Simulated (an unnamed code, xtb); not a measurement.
Molecule: LaF, net charge 0, singlet state. SMILES: [F][La]

Atoms: La1, F2. Bonds: La1-F2.

Optimised bond lengths (Å) and angles (degrees) at several levels: GFN1-xTB with xtb; GFN2-xTB with xtb; PBE/def2-TZVP with the unnamed code; r2SCAN/def2-TZVP with the unnamed code; B3LYP-D3(BJ)/def2-TZVP with the unnamed code.

| coordinate | GFN1-xTB | GFN2-xTB | PBE/def2-TZVP | r2SCAN/def2-TZVP | B3LYP-D3(BJ)/def2-TZVP |
|---|---|---|---|---|---|
| La1-F2 | 1.700 | 2.366 | 2.083 | 2.080 | 2.090 |
